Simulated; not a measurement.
Coulomb parameter of the 5f shell of the berkelium ion Bk2+ in the model configuration [Rn] 5f7.5 7s1.5, as a second difference U = [E(n + 0.5) + E(n - 0.5) - 2 E(n)] / (0.5)^2 with all orbitals relaxed. "Bare": the charge of the atom changes with n. "Screened": the 7s shell takes up the change at fixed total charge, which measures U(5f,5f) + U(7s,7s) - 2 U(5f,7s). Calculated with a radial shooting solver on a logarithmic mesh with Libxc functionals: scalar-relativistic Kohn-Sham, LDA (Slater exchange, Perdew-Wang correlation), spin-unpolarised, spherical densities, point nucleus.

| case | configuration | E - E(n) (eV) |
|---|---|---|
| start | [Rn] 5f7.5 7s1.5 | 0.000 |
| bare +0.5 | [Rn] 5f8 7s1.5 | -11.487 |
| bare -0.5 | [Rn] 5f7 7s1.5 | 15.105 |
| screened +0.5 | [Rn] 5f8 7s1 | -3.668 |
| screened -0.5 | [Rn] 5f7 7s2 | 4.784 |

U(bare) = 14.470 eV, U(screened by 7s) = 4.463 eV, against the Slater integral F0(5f,5f) = 21.633 eV with frozen orbitals.

Timing: 5 timed runs behind this needed 0.29 to 0.33 s of wall time each (median 0.32 s), on one thread (processor not recorded).
